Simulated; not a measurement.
Results of a calculation; reference values are marked as such.
Species: neutral meitnerium. Configuration: [Rn] 5f14 6d7 7s2 (a chosen configuration; the ground configuration is not known). Level of theory: Dirac Kohn-Sham, revPBE, spin-unpolarised, spherical densities, finite nucleus; open shells fill j = l - 1/2 first; Fermi nuclear charge, rms radius 6.02 fm (estimated from 0.836 A^(1/3) + 0.57 fm) (a radial shooting solver on a logarithmic mesh with Libxc functionals).

Unscreened Slater integrals over Kohn-Sham orbitals (cm^-1). Large and small components are both included.

integral,value
"F0(6d5/2,6d5/2)",95826
"F2(6d5/2,6d5/2)",49259
"F4(6d5/2,6d5/2)",32350
"F0(6d5/2,6d3/2)",100140
"F2(6d5/2,6d3/2)",51516
"G2(6d5/2,6d3/2)",51225
"G4(6d5/2,6d3/2)",33769
"F0(6d5/2,7s1/2)",81170
"G2(6d5/2,7s1/2)",31571
"F0(6d5/2,6p3/2)",113690
"F2(6d5/2,6p3/2)",53584
"G1(6d5/2,6p3/2)",59977
"G3(6d5/2,6p3/2)",37364
"F0(6d3/2,6d3/2)",105090
"F2(6d3/2,6d3/2)",54618
"F0(6d3/2,7s1/2)",83482
"G2(6d3/2,7s1/2)",28456
"F0(6d3/2,6p3/2)",121150
"F2(6d3/2,6p3/2)",59948
"G1(6d3/2,6p3/2)",70971
"G3(6d3/2,6p3/2)",44175
"F0(7s1/2,7s1/2)",73263
"F0(7s1/2,6p3/2)",89671
"G1(7s1/2,6p3/2)",12220
"F0(6p3/2,6p3/2)",148450
"F2(6p3/2,6p3/2)",81172

Timing: the run behind this took 0.2 s on one thread of Intel Xeon Platinum 8375C. The host was shared, so the time is rough.
